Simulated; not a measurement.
Cm4+, 92 electrons, occupied as [Rn] 5f6. Method: Dirac Kohn-Sham, PBE, spin-unpolarised, spherical densities, point nucleus; open shells fill j = l - 1/2 first; computed with a radial shooting solver on a logarithmic mesh with Libxc functionals.

Radial electron density D(r) = 4 pi r^2 rho(r):

```
   r/bohr * D(r) (the largest magnitude, 186, reaches the edge; | marks zero)
 0.002609 |                        *
 0.003508 |                               *
 0.004679 |                                      *
 0.006291 |                                           *
 0.008391 |                                            *
  0.01128 |                                          *
  0.01517 |                                       *
  0.02023 |                                        *
   0.0272 |                                               *
  0.03628 |                                                      *
  0.04877 |                                                    *
  0.06505 |                                            *
  0.08746 |                                                *
   0.1176 |                                                     *
   0.1568 |                                        *
   0.2108 |                                  *
   0.2812 |                                       *
   0.3781 |                         *
   0.5043 |              *
    0.678 |            *
   0.9115 |       *
    1.216 |    *
    1.635 |  *
     2.18 |*
    2.931 *
    3.909 *
    5.256 *
```

D(r) has 4 maxima, at r = 0.00806, 0.0396, 0.111, 0.272 bohr, and minima at 0.0170, 0.0693, 0.195 bohr, inside which lie 2.09, 10.80, 30.13 electrons.

Timing: the run behind this took 0.18 s of wall time on one thread (processor not recorded).
